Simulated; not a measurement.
The numbers below are computed, except where a source is named.
H, 1 electrons, occupied as 1s1. Level of theory: Dirac Kohn-Sham, PBEsol, spin-unpolarised, spherical densities, finite nucleus; Gaussian nuclear charge, rms radius 0.8783 fm (a radial shooting solver on a logarithmic mesh with Libxc functionals).

Normalised radial functions P(r) = r R(r) (large component), r in bohr:

r,1s1/2
0.08673,0.1495
0.1094,0.1843
0.1379,0.2258
0.174,0.2747
0.2194,0.3309
0.2767,0.3940
0.3489,0.4621
0.44,0.5321
0.5549,0.5987
0.6998,0.6547
0.8825,0.6911
1.113,0.6986
1.404,0.6695
1.77,0.6009
2.232,0.4973
2.815,0.3726
3.55,0.2479
4.477,0.1429
5.646,0.0686

1s1/2: eigenvalue -6.332 eV, 0 radial nodes, <r> = 1.65 bohr, 90 % of the charge inside 2.98 bohr.

Run time: the run behind this took 0.02 s (wall time) on one thread (processor not recorded).
